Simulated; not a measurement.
# Energy profile

The step: C₂H₇Al ([CH3][AlH][CH3]) + CH₄ → C₃H₉Al ([CH3][Al]([CH3])[CH3]) + H₂; bonds formed: Al1–C6, H2–H5; bonds broken: Al1–H2, H5–C6 (atoms numbered as in the saddle structure below).

```csv
atom,x (Å),y (Å),z (Å)
Al1,0.2076,-0.1973,-0.2647
H2,1.4658,0.8996,-0.8050
C3,0.9939,-1.5701,0.8754
C4,-1.1306,-0.3876,-1.6703
H5,0.8349,1.3321,-0.0779
C6,-0.2453,1.5346,0.9171
H7,1.4503,-2.3741,0.2907
H8,0.2341,-2.0303,1.5155
H9,1.7672,-1.1573,1.5292
H10,-0.8235,-1.1106,-2.4315
H11,-2.0827,-0.7389,-1.2594
H12,-1.3224,0.5629,-2.1758
H13,-0.6714,2.4252,0.4511
H14,-1.0849,0.9837,1.3641
H15,0.4071,1.8280,1.7417
```

Electronic energies by CCSD(T) at an estimated basis limit (MP2 extrapolated from triple and quadruple zeta, plus CCSD(T) − MP2 in triple zeta), on PBE0-D4/def2-TZVP structures; C₃H₁₁Al, singlet; no counterpoise correction. Program: an electronic-structure code. Basis: def2-TZVPP and def2-QZVPP. Cores are frozen in the correlated methods. Extrapolation: Hartree–Fock as exp(−7.88 √X), correlation as X^−2.97.

(1) Give the profile in kcal/mol, counted from the separated reactants. (Judge from chemistry; the value comes from the calculation.)

No T1 diagnostic of these runs exceeds 0.010. The start structure is not quite a true minimum (one mode of 42i cm⁻¹).

Results:

(1) By the calculation:
| point | kcal/mol |
| --- | --- |
| separated: C₂H₇Al (linked as [CH3][AlH][CH3]; Al1, H2, C3, C4, H7, H8, H9, H10, H11, H12; singlet) + CH₄ (H5, C6, H13, H14, H15; singlet) | 0.00 |
| start structure | -2.65 |
| saddle | 31.92 |
| end structure | 3.96 |
| separated: C₃H₉Al (linked as [CH3][Al]([CH3])[CH3]; Al1, C3, C4, C6, H7, H8, H9, H10, H11, H12, H13, H14, H15; singlet) + H₂ (H2, H5; singlet) | 5.77 |

For scale, one of the runs: CCSD(T)/def2-TZVPP, 289 basis functions, launched by `dft run in.yaml --threads 8 --pin off --events-out ev --progress --plain --max-ram 19148MiB`. Time: 46 s of wall clock on 8 CPU threads of an Intel Xeon Platinum 8375C; the host was shared. Peak host memory: 8.8 GiB.
